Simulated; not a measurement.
Spin gap: PBE against PBE0 for 8 heavier d-metal (4d or 5d) species (kcal/mol; each level at its own relaxed geometries; where no basis is named, def2-TZVP with def2 ECPs; DFT functionals carry a dispersion term only where D3 is named).

| species | quantity | PBE |
|---|---|---|
| ReN | septet above triplet | 86.9 |
| PdH2 | triplet above singlet | 37.6 |
| NbN | quintet above triplet | 50.8 |
| [AuCl]+ | quartet above doublet | 60.4 |
| PdS | quintet above triplet | 50.2 |
| OsO | septet above quintet | 40.5 |
| IrN | quintet above singlet | 45.2 |
| ReH4 | quartet above doublet | 5.6 |

Problem. Predict the sign and size of the difference between PBE and PBE0 for these rows.

Solution. Over these rows PBE lies above PBE0 in 6 and below it in 2. Mean signed difference +4.46 kcal/mol (median +3.70), mean absolute 5.10 kcal/mol. Range: -1.6 ([AuCl]+) to +12.2 (ReN); nearest: PdS.

```json
[
 {"species": "ReN", "quantity": "septet above triplet", "PBE": "86.9", "PBE0": "74.7", "PBE − PBE0": "+12.2"},
 {"species": "PdH2", "quantity": "triplet above singlet", "PBE": "37.6", "PBE0": "35.3", "PBE − PBE0": "+2.3"},
 {"species": "NbN", "quantity": "quintet above triplet", "PBE": "50.8", "PBE0": "46.9", "PBE − PBE0": "+3.9"},
 {"species": "[AuCl]+", "quantity": "quartet above doublet", "PBE": "60.4", "PBE0": "62.0", "PBE − PBE0": "-1.6"},
 {"species": "PdS", "quantity": "quintet above triplet", "PBE": "50.2", "PBE0": "51.2", "PBE − PBE0": "-1.0"},
 {"species": "OsO", "quantity": "septet above quintet", "PBE": "40.5", "PBE0": "35.8", "PBE − PBE0": "+4.7"},
 {"species": "IrN", "quantity": "quintet above singlet", "PBE": "45.2", "PBE0": "33.6", "PBE − PBE0": "+11.6"},
 {"species": "ReH4", "quantity": "quartet above doublet", "PBE": "5.6", "PBE0": "2.1", "PBE − PBE0": "+3.5"}
]
```

Energies are electronic, between relaxed structures, without zero-point terms. PBE0 is itself an approximate functional, so these are differences between two approximations. How the rows were picked: each rests on the lowest structure that PBE0 found for a species, and only if it has the bonds drawn (isomer and cluster sets apart). 27 such values of this class stand on points that pass the checks (modes over 15 cm⁻¹, clear bonding, no singlet with degenerate open orbitals and, where defined, T1 under 0.022 for singlets or 0.03 for open shells and <S²> within 0.1 of the pure value); species with a large T1 in CCSD(T) are not taken. For 18 of them PBE reaches like points (same bonds, angles within 12°, torsions within 30°, angle sums at three-coordinate atoms within 8°; open shells and d metals also within 0.045 Å and 12 % in the top mode, and no diatomic both longer by over 0.015 Å and stiffer by over 3 % at one level) that pass too; the other 9 are left out, so the spread may be understated. These 8, one a species, are a random draw from those not tabulated elsewhere. Differences are taken before rounding.

Spin–orbit coupling is left out, which matters for heavy atoms.
